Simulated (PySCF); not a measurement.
Mg(Me)(OH) (CH4MgO), SMILES [CH3][Mg][OH]. Atoms are numbered in the order given.

```xyz
7

Mg     0.0000     0.0000     0.1014
C      0.0000     0.0000    -1.9719
H     -0.8811    -0.5087    -2.3744
H      0.8811    -0.5087    -2.3744
H      0.0000     1.0174    -2.3744
O      0.0000     0.0000     1.8656
H      0.0000     0.0000     2.8121
```

Geometry: PBE0-D3(BJ)/def2-TZVP. One conformer was computed; it need not be the lowest.

Computed with CAM-B3LYP/def2-TZVPD run with PySCF.

Mulliken values depend strongly on the basis, most of all with diffuse functions as here. Atomic charges (e):

```csv
atom,IAO,meta-Löwdin,Mulliken
Mg1,1.52,1.43,0.99
C2,-1.04,-0.89,-1.00
H3,0.13,0.10,0.23
H4,0.13,0.10,0.23
H5,0.13,0.10,0.23
O6,-1.25,-1.18,-0.92
H7,0.37,0.33,0.24
```
